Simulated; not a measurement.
# A relaxation, step by step

C₂H₈SSi, closed shell, PBE0-D4/def2-TZVP. Settings:

```yaml
hamiltonian: {xc: pbe0, dispersion: d4}
relax: {f_tol: 0.005, max_steps: 200}
```

Start, a step off a saddle point along its unstable mode:

Si1  (-0.272, -0.396, 0.647)
S2  (1.297, -1.794, -0.705)
H3  (0.398, -1.784, 0.784)
C4  (0.683, 1.217, 0.707)
C5  (-1.548, -0.186, -0.706)
H6  (2.326, -1.368, 0.051)
H7  (0.023, 1.974, 1.143)
H8  (1.583, 1.164, 1.323)
H9  (0.947, 1.542, -0.311)
H10  (-2.335, 0.479, -0.346)
H11  (-1.091, 0.278, -1.584)
H12  (-2.011, -1.126, -1.002)
(Å)

```tsv
step	energy less the last (meV)	largest force component (eV/Å)
1	2717.9	0.984
2	2460.9	1.273
3	1901.0	2.292
4	1207.8	2.569
5	628.9	2.152
6	239.6	1.499
7	60.8	0.983
8	10.1	0.418
9	2.2	0.079
10	0.3	0.015
11	0.1	0.008
12	0.0	0.010
13	0.0	0.009
14	0.0	0.000
```

Step 6, positions (Å) and forces (eV/Å):

```
atom       x       y       z      Fx      Fy      Fz
 Si1   0.037  -0.420   0.232   0.304  -1.427   0.711
  S2   1.435  -1.466  -1.046   0.217   0.135   0.016
  H3  -0.013  -1.534   1.396  -0.320   1.499  -0.851
  C4   0.733   1.253   0.735  -0.125  -0.194  -0.100
  C5  -1.547  -0.261  -0.770   0.189   0.071   0.178
  H6   2.307  -1.710  -0.039  -0.206   0.042  -0.232
  H7  -0.029   1.902   1.174   0.031  -0.028   0.031
  H8   1.566   1.157   1.437  -0.061  -0.027  -0.028
  H9   1.114   1.730  -0.177  -0.066  -0.019   0.122
 H10  -2.267   0.369  -0.240  -0.021  -0.043  -0.042
 H11  -1.329   0.213  -1.736   0.005  -0.038   0.147
 H12  -2.005  -1.233  -0.965   0.054   0.029   0.048
```

Last step (14):

Si1  (0.036, -0.453, 0.233)
S2  (1.404, -1.565, -0.998)
H3  (-0.248, -1.233, 1.470)
C4  (0.753, 1.202, 0.713)
C5  (-1.514, -0.275, -0.788)
H6  (2.380, -1.609, -0.077)
H7  (0.046, 1.758, 1.336)
H8  (1.678, 1.081, 1.281)
H9  (0.976, 1.799, -0.175)
H10  (-2.274, 0.276, -0.229)
H11  (-1.310, 0.271, -1.713)
H12  (-1.927, -1.251, -1.051)
(Å)

The run took about 17 s on 4 CPU threads of an AMD EPYC 9R45 (shared host).
